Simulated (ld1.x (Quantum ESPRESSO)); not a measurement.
# magnesium (Mg): RRKJ pseudisation with LDA (PZ), scalar-relativistic reference atom.

Input for ld1.x (Quantum ESPRESSO) 7.5:

```
&input
   title='Mg', zed=12., rel=1, dft='PZ', iswitch=3,
   config='[Ne] 3s1 3p1',
   nld=2, rlderiv=1.30, eminld=-8.0, emaxld=5.0, deld=0.04
 /
 &inputp
   pseudotype=2, tm=.false., rho0=0.01, lloc=0,
   nlcc=.true., rcore=0.55,
   file_pseudopw='Mg.UPF', file_wfcaegen='ae.wfc', file_wfcncgen='nc.wfc', file_beta='beta', file_chi='chi'
 /
2
2P  2  1   6.00   0.00  1.20  1.20  0.0
2S  1  0   2.00   0.00  0.70  0.70  0.0
 &test
   configts(1)='2s2 2p6 3s1 3p1'
 /
```

Command:

```bash
ld1.x < Mg.in > Mg.out
```

The program printed (shortened: banner, matrices, multipoles, cross overlaps and the repeated all-electron block are left out):

```
Program LD1 v.7.5
     --------------------------- All-electron run ----------------------------

     Mg
     scalar relativistic calculation

     atomic number is 12.00
     dft =PZ   lsd =0 sic =0 latt =0  beta=0.20 tr2=1.0E-14
     Exchange-correlation= PZ
                           (   1   1   0   0   0   0   0)
     mesh =1129 r(mesh) = 100.99726 a.u. xmin = -7.00 dx = 0.01250
     1 Ry =  13.60569312 eV, c = 137.03599908

     n l     nl                  e(Ry)          e(Ha)          e(eV)
     1 0     1S 1( 2.00)       -92.2793       -46.1396     -1255.5238
     2 0     2S 1( 2.00)        -5.9789        -2.9895       -81.3474
     2 1     2P 1( 6.00)        -3.5839        -1.7919       -48.7613
     3 0     3S 1( 1.00)        -0.4241        -0.2120        -5.7698
     3 1     3P 1( 1.00)        -0.1565        -0.0782        -2.1293

     final scf error:  9.5E-15 reached in  23 iterations

     Etot =    -398.648189 Ry,    -199.324095 Ha,   -5423.884925 eV

     Ekin =     398.641866 Ry,     199.320933 Ha,    5423.798901 eV
     Encl =    -956.382363 Ry,    -478.191181 Ha,  -13012.244936 eV
     Eh   =     189.938111 Ry,      94.969056 Ha,    2584.239654 eV
     Exc  =     -30.845804 Ry,     -15.422902 Ha,    -419.678544 eV

     normalization and overlap integrals

     s(1S/1S) =  1.000000  <r> =   0.1311  <r2> =    0.0232  r(max) =   0.0854
     s(2S/2S) =  1.000000  <r> =   0.7003  <r2> =    0.5911  r(max) =   0.5502
     s(2P/2P) =  1.000000  <r> =   0.6896  <r2> =    0.6117  r(max) =   0.4796
     s(3S/3S) =  1.000000  <r> =   3.0305  <r2> =   10.7705  r(max) =   2.4354
     s(3P/3P) =  1.000000  <r> =   4.2543  <r2> =   21.6526  r(max) =   3.3287

     ------------------------ End of All-electron run ------------------------

     --------------------- Generating NC pseudopotential ---------------------

      Generating local pot.: lloc=0, matching radius rcloc =   0.7000

      Computing core charge for nlcc:

       r > 0.55 : true rho core
       r < 0.55 : rho core = a sin(br)/r    a=   0.33  b=   4.65

      Integrated core pseudo-charge :   2.01

      Wfc   2P  rcut= 1.209  Estimated cut-off energy=      123.63 Ry
      This function has    0 nodes for 0 < r <    1.209

     ------------------- End of pseudopotential generation -------------------

     Computing logarithmic derivative in   1.29546
     Computing logarithmic derivative in   1.29546
     Computing the partial wave expansion
       no projector for channel:   0
     R is outside the sphere for l=    1 j= 0.00

     ---------------------- Testing the pseudopotential ----------------------

     Mg
     scalar relativistic calculation

     atomic number is 12.00   valence charge is 10.00
     dft =PZ   lsd =0 sic =0 latt =0  beta=0.20 tr2=1.0E-14
     mesh =1129 r(mesh) = 100.99726 xmin = -7.00 dx = 0.01250

     n l     nl             e AE (Ry)        e PS (Ry)    De AE-PS (Ry)
     1 0     2S   1( 2.00)       -5.97892       -5.97908        0.00016
     2 1     2P   1( 6.00)       -3.58389       -3.58389        0.00000
     2 0     3S   1( 1.00)       -0.42407       -0.42590        0.00182
     3 1     3P   1( 1.00)       -0.15650       -0.15312       -0.00338

     eps = 5.2E-15  iter = 15

     Etot =    -398.648189 Ry,    -199.324095 Ha,   -5423.884925 eV
     Etotps =  -122.450567 Ry,     -61.225283 Ha,   -1666.024834 eV

     Ekin =      77.828225 Ry,      38.914113 Ha,    1058.906951 eV
     Encl =    -247.207717 Ry,    -123.603858 Ha,   -3363.432330 eV
     Ehrt =      92.598452 Ry,      46.299226 Ha,    1259.866127 eV
     Ecxc =     -16.693163 Ry,      -8.346582 Ha,    -227.122059 eV
     (Ecc =      -0.571144 Ry,      -0.285572 Ha,      -7.770804 eV)
     Epseu=     -28.976364 Ry,     -14.488182 Ha,    -394.243523 eV

     ---------------------- End of pseudopotential test ----------------------
```

ld1.x takes every shell without a wave as core, so the model core holds the 3p, 3s electrons as well and exchange and correlation see them twice. This cancels in the reference configuration, but the file is broken for other ones, and its errors say nothing about a proper core correction.

Generation and configuration tests took about 1.4 s on one core of a shared server CPU.

Transferability test of the new file with ld1.x, input:

```
&input
   title='Mg', zed=12., rel=1, dft='PZ', iswitch=2,
   config='[Ne] 3s1 3p1'
 /
 &test
   file_pseudo='Mg.UPF', nconf=10,
   configts(1)='2s2 2p6 3s1 3p1',
   configts(2)='2s2 2p6 3s2 3p0',
   configts(3)='2s2 2p6 3s1 3p0',
   configts(4)='2s2 2p6 3s0 3p0',
   configts(5)='2s2 2p6 3s0 3p1',
   configts(6)='2s1 2p6 3s2 3p0',
   configts(7)='2s2 2p6 3s1.5 3p0',
   configts(8)='2s2 2p6 3s0 3p2',
   configts(9)='2s2 2p6 3s1 3p1', lsdts(9)=1,
   configts(10)='2s2 2p6 3s1 3p0', lsdts(10)=1
 /
```

```bash
ld1.x < Mg.test.in > Mg.test.out
```

Pseudopotential blocks of its output, shortened (energy terms left out):

```
     ---------------------- Testing the pseudopotential ----------------------

     n l     nl             e AE (Ry)        e PS (Ry)    De AE-PS (Ry)
     1 0     2S   1( 2.00)       -5.97892       -5.97908        0.00016
     2 1     2P   1( 6.00)       -3.58389       -3.58389        0.00000
     2 0     3S   1( 1.00)       -0.42407       -0.42590        0.00182
     3 1     3P   1( 1.00)       -0.15650       -0.15312       -0.00338

     eps = 2.8E-15  iter = 17

     Etot =    -398.648189 Ry,    -199.324095 Ha,   -5423.884925 eV
     Etotps =  -122.450566 Ry,     -61.225283 Ha,   -1666.024829 eV

     ---------------------- End of pseudopotential test ----------------------

          ---------------------- Testing the pseudopotential ----------------------

     n l     nl             e AE (Ry)        e PS (Ry)    De AE-PS (Ry)
     1 0     2S   1( 2.00)       -5.82729       -5.82605       -0.00124
     2 1     2P   1( 6.00)       -3.43345       -3.43180       -0.00165
     2 0     3S   1( 2.00)       -0.35187       -0.35152       -0.00035
     3 1     3P   1( 0.00)       -0.10122       -0.10358        0.00236

     eps = 9.5E-15  iter = 15

     Etot =    -398.907132 Ry,    -199.453566 Ha,   -5427.408021 eV
     Etotps =  -122.711325 Ry,     -61.355663 Ha,   -1669.572637 eV
     dEtot_ae =      -0.258943 Ry
     dEtot_ps =      -0.260759 Ry,   Delta E=       0.001816 Ry

     ---------------------- End of pseudopotential test ----------------------

          ---------------------- Testing the pseudopotential ----------------------

     n l     nl             e AE (Ry)        e PS (Ry)    De AE-PS (Ry)
     1 0     2S   1( 2.00)       -6.49720       -6.49804        0.00084
     2 1     2P   1( 6.00)       -4.10233       -4.10237        0.00005
     2 0     3S   1( 1.00)       -0.84725       -0.87030        0.02305  !
     3 1     3P   1( 0.00)       -0.52653       -0.55012        0.02358  !

     eps = 2.0E-15  iter = 12

     Etot =    -398.313724 Ry,    -199.156862 Ha,   -5419.334302 eV
     Etotps =  -122.108283 Ry,     -61.054141 Ha,   -1661.367822 eV
     dEtot_ae =       0.334465 Ry
     dEtot_ps =       0.342284 Ry,   Delta E=      -0.007819 Ry

     ---------------------- End of pseudopotential test ----------------------

          ---------------------- Testing the pseudopotential ----------------------

     n l     nl             e AE (Ry)        e PS (Ry)    De AE-PS (Ry)
     1 0     2S   1( 2.00)       -7.30935       -7.31298        0.00363
     2 1     2P   1( 6.00)       -4.91191       -4.91466        0.00276
     2 0     3S   1( 0.00)       -1.31767       -1.46538        0.14771  !
     3 1     3P   1( 0.00)       -0.92643       -1.08578        0.15935  !

     eps = 5.2E-16  iter =  9

     Etot =    -397.207687 Ry,    -198.603844 Ha,   -5404.285897 eV
     Etotps =  -120.945233 Ry,     -60.472617 Ha,   -1645.543728 eV
     dEtot_ae =       1.440502 Ry
     dEtot_ps =       1.505333 Ry,   Delta E=      -0.064831 Ry

     ---------------------- End of pseudopotential test ----------------------

          ---------------------- Testing the pseudopotential ----------------------

     n l     nl             e AE (Ry)        e PS (Ry)    De AE-PS (Ry)
     1 0     2S   1( 2.00)       -6.62890       -6.63664        0.00774  !
     2 1     2P   1( 6.00)       -4.23227       -4.23980        0.00753  !
     2 0     3S   1( 0.00)       -0.90437       -0.93128        0.02692  !
     3 1     3P   1( 1.00)       -0.57899       -0.59686        0.01788  !

     eps = 7.1E-15  iter = 12

     Etot =    -397.990967 Ry,    -198.995484 Ha,   -5414.942965 eV
     Etotps =  -121.780847 Ry,     -60.890423 Ha,   -1656.912832 eV
     dEtot_ae =       0.657222 Ry
     dEtot_ps =       0.669719 Ry,   Delta E=      -0.012498 Ry

     ---------------------- End of pseudopotential test ----------------------

          ---------------------- Testing the pseudopotential ----------------------

     n l     nl             e AE (Ry)        e PS (Ry)    De AE-PS (Ry)
     1 0     2S   1( 1.00)       -7.57792       -7.61678        0.03886  !
     2 1     2P   1( 6.00)       -5.19825       -5.19942        0.00118
     2 0     3S   1( 2.00)       -1.05079       -1.05191        0.00112
     3 1     3P   1( 0.00)       -0.66642       -0.65603       -0.01039  !

     eps = 8.5E-15  iter = 13

     Etot =    -392.225497 Ry,    -196.112748 Ha,   -5336.499742 eV
     Etotps =  -116.010497 Ry,     -58.005248 Ha,   -1578.403217 eV
     dEtot_ae =       6.422692 Ry
     dEtot_ps =       6.440070 Ry,   Delta E=      -0.017377 Ry

     ---------------------- End of pseudopotential test ----------------------

          ---------------------- Testing the pseudopotential ----------------------

     n l     nl             e AE (Ry)        e PS (Ry)    De AE-PS (Ry)
     1 0     2S   1( 2.00)       -6.14201       -6.14190       -0.00011
     2 1     2P   1( 6.00)       -3.74777       -3.74709       -0.00068
     2 0     3S   1( 1.50)       -0.59033       -0.59912        0.00878  !
     3 1     3P   1( 0.00)       -0.30245       -0.31278        0.01033  !

     eps = 2.4E-16  iter = 14

     Etot =    -398.672518 Ry,    -199.336259 Ha,   -5424.215932 eV
     Etotps =  -122.474749 Ry,     -61.237374 Ha,   -1666.353844 eV
     dEtot_ae =      -0.024329 Ry
     dEtot_ps =      -0.024182 Ry,   Delta E=      -0.000146 Ry

     ---------------------- End of pseudopotential test ----------------------

          ---------------------- Testing the pseudopotential ----------------------

     n l     nl             e AE (Ry)        e PS (Ry)    De AE-PS (Ry)
     1 0     2S   1( 2.00)       -6.11320       -6.11676        0.00356
     2 1     2P   1( 6.00)       -3.71672       -3.72052        0.00379
     2 0     3S   1( 0.00)       -0.48104       -0.48620        0.00516  !
     3 1     3P   1( 2.00)       -0.19845       -0.19311       -0.00535  !

     eps = 3.8E-15  iter = 17

     Etot =    -398.372835 Ry,    -199.186417 Ha,   -5420.138541 eV
     Etotps =  -122.167305 Ry,     -61.083653 Ha,   -1662.170867 eV
     dEtot_ae =       0.275354 Ry
     dEtot_ps =       0.283261 Ry,   Delta E=      -0.007907 Ry

     ---------------------- End of pseudopotential test ----------------------

          ---------------------- Testing the pseudopotential ----------------------

     n l     nl             e AE (Ry)        e PS (Ry)    De AE-PS (Ry)
     1 0     2S   1( 1.00)       -5.95833       -5.96675        0.00842  !
     2 1     2P   1( 3.00)       -3.56426       -3.57206        0.00779  !
     2 0     3S   1( 1.00)       -0.45475       -0.44834       -0.00641  !
     3 1     3P   1( 1.00)       -0.17992       -0.17014       -0.00977  !
     1 0     2S   2( 1.00)       -5.94717       -5.95525        0.00807  !
     2 1     2P   2( 3.00)       -3.55067       -3.55962        0.00895  !
     2 0     3S   2( 0.00)       -0.30691       -0.37373        0.06683  !
     3 1     3P   2( 0.00)       -0.06554       -0.08520        0.01966  !

     eps = 7.6E-15  iter = 18

     Etot =    -398.698876 Ry,    -199.349438 Ha,   -5424.574559 eV
     Etotps =  -122.482499 Ry,     -61.241249 Ha,   -1666.459289 eV
     dEtot_ae =      -0.050687 Ry
     dEtot_ps =      -0.031932 Ry,   Delta E=      -0.018755 Ry

     ---------------------- End of pseudopotential test ----------------------

          ---------------------- Testing the pseudopotential ----------------------

     n l     nl             e AE (Ry)        e PS (Ry)    De AE-PS (Ry)
     1 0     2S   1( 1.00)       -6.49524       -6.49762        0.00238
     2 1     2P   1( 3.00)       -4.10098       -4.10231        0.00133
     2 0     3S   1( 1.00)       -0.88168       -0.89303        0.01134  !
     3 1     3P   1( 0.00)       -0.55459       -0.56747        0.01288  !
     1 0     2S   2( 1.00)       -6.48586       -6.48802        0.00216
     2 1     2P   2( 3.00)       -4.08999       -4.09200        0.00201
     2 0     3S   2( 0.00)       -0.76552       -0.83796        0.07244  !
     3 1     3P   2( 0.00)       -0.45424       -0.52596        0.07173  !

     eps = 6.7E-16  iter = 14

     Etot =    -398.337281 Ry,    -199.168641 Ha,   -5419.654805 eV
     Etotps =  -122.121909 Ry,     -61.060955 Ha,   -1661.553219 eV
     dEtot_ae =       0.310908 Ry
     dEtot_ps =       0.328657 Ry,   Delta E=      -0.017749 Ry

     ---------------------- End of pseudopotential test ----------------------
```
